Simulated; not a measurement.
Problem. The curium ion Cm+, [Rn] 5f7 7s2. Calculated with a radial shooting solver on a logarithmic mesh with Libxc functionals: non-relativistic Kohn-Sham, PBE, spin-polarised, spherical densities, point nucleus. Every spin shell is full or empty, so the densities are truly spherical. Functionals are evaluated on that one density, not self-consistently. Rank these orbital-free kinetic functionals by their error against the exact value of the orbitals, and give that value: Thomas-Fermi, TF + vW, TF + vW/5, APBEK, Perdew 92, Thakkar, Pearson, LKT, PG1, Ernzerhof.

Solution. Exact: 28391.5 hartree. From best to worst, with 100 (|E| - |E exact|)/|E exact| (equal figures are ties): APBEK +0.06, Ernzerhof -0.45, Perdew 92 -0.63, Pearson -0.77, Thakkar -0.81, TF + vW/5 +2.32, Thomas-Fermi -4.34, PG1 +11.57, LKT +14.87, TF + vW +28.96.

Time and hardware: the run behind this needed 0.47 s on one thread (processor not recorded).
